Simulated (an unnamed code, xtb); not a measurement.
Breaking the Ge1–H2 bond in ClGeH (SMILES [Cl][GeH]) (multiplicity 1 held, fragments rigid). Energies count from the point at 1.606 Å.
Geometry at that point (charge 0, multiplicity 1):
```xyz
3

Ge     0.529    -0.162     0.505
H      1.620    -0.383    -0.652
Cl    -1.090     0.328    -0.912
```

R- and RO- levels are restricted; in cc, def2 and unpolarised 6-31G sets they are followed outwards from rest. Unrestricted levels (U-) break spin symmetry where that is lower. Active spaces are followed from a long bond inwards. Levels need not reach the same state.

Cores are frozen in the correlated methods. Filled d and f shells under p-block atoms count as core.

Programs: unnamed code (Gaussian orbitals); xtb for the GFN methods.  The GFN methods have no spin term and hold the electronic entropy of 300 K.

```tsv
level	energy at R = 5.138 Å (kcal/mol)
GFN2-xTB	86.97
R-HF/def2-SVP	145.02
U-HF/def2-SVP	49.79
U-MP2/def2-SVP	?
U-SCS-MP2/def2-SVP	65.55
R-CCSD/def2-SVP	75.44
R-CCSD(T)/def2-SVP	53.89
FIC-MRCISD on CASSCF(2,2)/def2-SVP	66.29
FIC-MRCISD+Q on CASSCF(2,2)/def2-SVP	66.70
```

At this distance restricted coupled cluster has broken down: R-CCSD ends too high and R-CCSD(T) falls well below the multireference values, which is a failure of these methods on a closed-shell reference and not the bond's true energy.

What belongs in the gaps?


- U-MP2/def2-SVP, energy at R = 5.138 Å (kcal/mol): 63.33

Doubts at one or more of the structures used: a restricted determinant that unrestricted orbitals would lower (R-HF/def2-SVP, R-CCSD/def2-SVP, R-CCSD(T)/def2-SVP); a spin-contaminated determinant (U-HF/def2-SVP, U-MP2/def2-SVP, U-SCS-MP2/def2-SVP); other coupled-cluster roots lie near (R-CCSD/def2-SVP, R-CCSD(T)/def2-SVP); T1 above 0.05 (R-CCSD/def2-SVP, R-CCSD(T)/def2-SVP).

The unnamed code is a quantum-chemistry and plane-wave program.
